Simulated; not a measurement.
Reactions of CH₆OSSi, SMILES `OCS[SiH3]`.

Calculated with an electronic-structure code (gas phase, PBE0-D4/def2-TZVP geometries, no zero-point term in ΔE). CCSD(T)/CBS is the MP2 limit (def2-TZVPP, def2-QZVPP) plus CCSD(T) − MP2 in def2-TZVPP, frozen cores. This one scheme is used for every species. Functionals use def2-TZVPP. For Br outer-core shells are correlated without core-valence functions, which leaves a few kJ/mol of doubt a bond. Scalar relativity is left out up to krypton. Each species was taken in one conformer, which may not be the lowest.

```
                                                        reaction  r2SCAN-D4 (kJ/mol)  CCSD/CBS(def2) (kJ/mol)  ωB97M-V (kJ/mol)  ωB97X-V (kJ/mol)
        `OCS[SiH3]` + `N[SiH](N)F` → `N[Si](N)(F)[SiH3]` + `OCS`                  71                       72                74                68
                     `OCS[SiH3]` + `NCF` → `NC(F)CO` + `[SiH3]S`                 -32                      -37               -37               -37
           `OCS[SiH3]` + `NC(O)(O)F` → `NC(O)(F)O[SiH3]` + `OCS`                 -13                      -24               -21               -21
                       `OCS[SiH3]` + CH₃NH₂ → `CNCS[SiH3]` + H₂O                 -32                      -35               -30               -28
                 `OCS[SiH3]` + silanol → `[SiH3]OCS[SiH3]` + H₂O                   6                        0                 2                 3
                       `OCS[SiH3]` + `NBF` → `OCNBF` + `[SiH3]S`                   9                        3                 5                 3
`OCS[SiH3]` + `[OH][AlH][CH2]F` → `F[CH2][AlH][O][SiH3]` + `OCS`                 -39                      -50               -45               -46
         `OCS[SiH3]` + `C=C[SiH2]O` → `C=C[SiH2]O[SiH3]` + `OCS`                 -36                      -50               -44               -45
               `OCS[SiH3]` + `O[Si]Br` → `[SiH3]O[Si]Br` + `OCS`                 -28                      -41               -35               -36
     `OCS[SiH3]` + `O[Si]1(O)CO1` → `O[Si]1(O[SiH3])CO1` + `OCS`                 -33                      -46               -41               -42
```

Problem. Give the CCSD(T)/CBS values in the same order. (Estimate.)

Solution. Computed: 73, -35, -20, -37, -1, 6, -45, -45, -37, -42 kJ/mol.

Largest T1 diagnostic: 0.012, for `O[Si]1(O)CO1`.

Wall-clock times of runs on species here (3 to 14 atoms): PBE0-D4/def2-TZVPP single point (24 runs), 0.2 to 9.6 s each on 2 to 4 threads, plus one NVIDIA H100 GPU for one of the runs; B97M-V/def2-TZVPP single point (19 runs), 0.55 to 22 s each on 2 to 4 threads; PBE0-D4/def2-TZVP relaxation (24 runs), 0.8 s to 2.7 min each on 2 to 4 threads, plus one NVIDIA H100 GPU for one of the runs; PBE0-D4/def2-TZVP vibrational analysis (19 runs), 0.8 s to 4 min each on 2 to 4 threads. They ran on various AMD EPYC, Arm Neoverse and Intel Xeon processors (where recorded). Some hosts and some GPUs were shared with other jobs. The program was a development build.
